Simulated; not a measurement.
I V, 49 electrons, occupied as [Kr] 4d10 5s2 5p1. Method: non-relativistic Kohn-Sham, exchange-only r2SCAN, spin-polarised, spherical densities, point nucleus; open shells are filled with parallel spins first (spin-orbit coupling, left out, can overturn this in heavy ions); meta-GGA in the generalised Kohn-Sham scheme; relativity is left out, which matters for an element this heavy; computed with a radial shooting solver on a logarithmic mesh with Libxc functionals.

Normalised radial functions P(r) = r R(r), r in bohr:

| r | 4p up | 4d up |
|---|---|---|
| 0.004605 | 0.0138 | 0.0002 |
| 0.006142 | 0.0236 | 0.0004 |
| 0.008192 | 0.0398 | 0.0009 |
| 0.01101 | 0.0667 | 0.0022 |
| 0.01469 | 0.1074 | 0.0049 |
| 0.01959 | 0.1671 | 0.0107 |
| 0.02613 | 0.2481 | 0.0226 |
| 0.03485 | 0.3452 | 0.0464 |
| 0.04648 | 0.4370 | 0.0908 |
| 0.062 | 0.4781 | 0.1673 |
| 0.08269 | 0.4018 | 0.2846 |
| 0.1103 | 0.1509 | 0.4359 |
| 0.1471 | -0.2510 | 0.5788 |
| 0.1962 | -0.6290 | 0.6232 |
| 0.2617 | -0.6872 | 0.4567 |
| 0.349 | -0.2295 | 0.0269 |
| 0.4655 | 0.5707 | -0.5583 |
| 0.6209 | 1.1963 | -1.0339 |
| 0.8281 | 1.2337 | -1.1479 |
| 1.113 | 0.7892 | -0.8873 |
| 1.485 | 0.3276 | -0.4983 |
| 1.981 | 0.0850 | -0.1994 |
| 2.642 | 0.0129 | -0.0537 |
| 3.523 | 0.0009 | -0.0083 |
| 4.699 | 0.0000 | -0.0005 |
| 6.267 | 0.0000 | 0.0000 |
| 8.359 | 0.0000 | 0.0000 |

4p up: eigenvalue -171.71 eV, 2 radial nodes at r = 0.124, 0.381 bohr, <r> = 0.804 bohr, 90 % of the charge inside 1.17 bohr. 4d up: eigenvalue -97.092 eV, 1 radial node at r = 0.354 bohr, <r> = 0.908 bohr, 90 % of the charge inside 1.38 bohr.

Run time: the calculation behind this took 0.25 s on one thread (processor not recorded).
